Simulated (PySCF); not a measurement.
Geometry (Å), atoms numbered from 1 in this order:
```xyz
17

Nb    0.0009    0.0200    0.2080
Se    0.1063   -0.0106    2.4948
O     1.5984   -0.7053   -0.4531
Si    3.1165   -1.3968   -0.2696
H     3.5179   -1.3238    1.1641
H     4.0820   -0.6440   -1.1200
H     3.0506   -2.8169   -0.7182
O    -0.2121    1.7964   -0.3529
Si   -0.3799    3.4480   -0.1100
H    -0.5541    3.7137    1.3463
H    -1.5736    3.9169   -0.8698
H     0.8432    4.1307   -0.6201
O    -1.4614   -1.0179   -0.3366
Si   -2.7617   -2.0548   -0.1171
H    -3.1680   -2.0369    1.3168
H    -2.3493   -3.4292   -0.5213
H    -3.8841   -1.5901   -0.9808
```

Rapidly exchanging positions averaged, one computed conformer, isolated molecule, scalar relativity only through the core potential. Shieldings: GIAO KT2/pcSseg-1 (def2-TZVP on Nb); geometry: PBE0-D3(BJ)/def2-SVP; PySCF.

Scale: TMS for 1H (31.18 ppm) and 29Si (361.05 ppm); 77Se (1721.33 ppm) vs Me2Se; 17O (330.66 ppm) against H2O (reference shieldings calculated alike).

```tsv
atoms	nucleus	count	δ (ppm)
Se2	77Se	1	?
O3/O8/O13	17O	3	?
Si4/Si9/Si14	29Si	3	-7.6
H5/H6/H7/H10/H11/H12/H15/H16/H17	1H	9	5.49
```

Estimate the values marked ?.

Results:


- Se2: 1792 ppm, selenium bonded to Nb
- O3/O8/O13: 282.2 ppm, oxygen bonded to Nb, Si

Nb is described by an effective core potential, so it has no shielding of its own here; spin–orbit effects on the atoms bonded to it, which can be large, are absent, and the values of these neighbours are rough. Relativistic effects, spin–orbit coupling among them, are left out; they matter for Se and for the light atoms bonded to it. Unscaled 17O shifts of doubly bonded oxygen tend to come out too high, by tens of ppm or more. Experimental scales use liquid or dissolved standards, which lie at an offset from isolated H2O (liquid H2O: subtract about 36 ppm).

Timing: the KT2/pcSseg-1 Nb:def2-TZVP NMR shielding run behind this (17 atoms in its input) took 1.7 min of wall time on one thread of Arm Neoverse V1, with a peak memory of 1.5 GiB. The host was shared with other jobs, which can slow a run.
